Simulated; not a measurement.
Consider the formal exchange of groups at a Ge–F bond: `[F][Ge][Br]` + `CCC(C)Br` → `[Br][Ge][Br]` + `CCC(C)F`.

Isolated molecules relaxed with PBE0-D4/def2-TZVP; ΔE leaves out vibrations. CCSD(T)/CBS adds triple-zeta CCSD(T) − MP2 to the extrapolated MP2 energy (def2 sets, frozen cores). For Br, Ge outer-core shells are correlated without core-valence functions, which leaves a few kJ/mol of doubt a bond. Scalar relativity is left out up to krypton. One conformer a species, not always the lowest.

```csv
species,CCSD(T)/CBS(def2) energy (Eh)
`[F][Ge][Br]`,-4749.29775
`CCC(C)Br`,-2730.96533
`[Br][Ge][Br]`,-7222.82910
`CCC(C)F`,-257.43047
```

**Question.** Work out ΔE.

**Answer.** ΔE = (-7222.82910) + (-257.43047) − (-4749.29775) − (-2730.96533) = 0.00351 Eh = +9.2 kJ/mol.

Largest T1 diagnostic among the species: 0.012.

At CCSD(T), def2-SVP lies −13.7 kJ/mol from the extrapolated value and def2-TZVPP +0.1 kJ/mol. Leaving LDA and LC-ωPBE aside and taking each functional with its dispersion term where it has one, the values, not all of them listed here, spread over 11.6 kJ/mol, from BHLYP-D4 to ωB97X-V. From PBE to PBE0 (25 % exact exchange), in def2-TZVPP and without D4, ΔE moves by −3.6 kJ/mol.

Wall times of runs on species here: PBE0-D4/def2-TZVP vibrational analysis (4 runs), 14 s to 3.2 min each. They ran on 2 to 4 threads of AMD EPYC 7R13 or Arm Neoverse V1 (where recorded), plus one NVIDIA H100 GPU for one of the runs. Some shared hosts and GPUs; development build.
